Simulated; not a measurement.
The numbers below are computed, except where a source is named.
Ionisation of the thorium ion Th+, [Rn] 6d1 7s2, to [Rn] 5f1 6d1 as the strength of local exchange is varied. Code: a radial shooting solver on a logarithmic mesh with Libxc functionals. Model: Dirac Kohn-Sham, Slater X-alpha exchange (alpha = 2/3 is LDA exchange), no correlation, spin-unpolarised, spherical densities, finite nucleus; open shells fill j = l - 1/2 first; Fermi nuclear charge, rms radius 5.7848 fm.

\begin{tabular}{lrrrrr}
alpha & E(Th+) (hartree) & exchange (hartree) & IE (eV) & -e of the level emptied (eV) & <r> of it (bohr) \\ \hline
0.584 & -26445.0070 & -381.1695 & 12.144 & 8.731 (7s1/2) & 3.840 \\
0.59 & -26448.9235 & -385.1420 & 12.111 & 8.769 (7s1/2) & 3.835 \\
0.65 & -26488.1191 & -424.9295 & 11.765 & 9.146 (7s1/2) & 3.784 \\
0.667 & -26499.2349 & -436.2235 & 11.662 & 9.254 (7s1/2) & 3.770 \\
0.801 & -26587.0148 & -525.5680 & 10.779 & 10.130 (7s1/2) & 3.662 \\
0.904 & -26654.6816 & -594.6312 & 10.018 & 10.829 (7s1/2) & 3.583 \\
\end{tabular}

NIST Atomic Spectra Database: 12.1 +/- 0.2 eV (measured). The Delta-SCF value meets it near alpha = 0.59. Spin polarisation and multiplet splitting are left out, so open shells lie too high by an amount that depends on their filling.

Beside tabulated values, note that spin-unpolarised runs miss the spin-polarisation part of the exchange energy of open shells.

Run times: 12 timed runs behind this needed 0.17 to 0.19 s of wall time each (median 0.17 s), on one thread (processor not recorded).
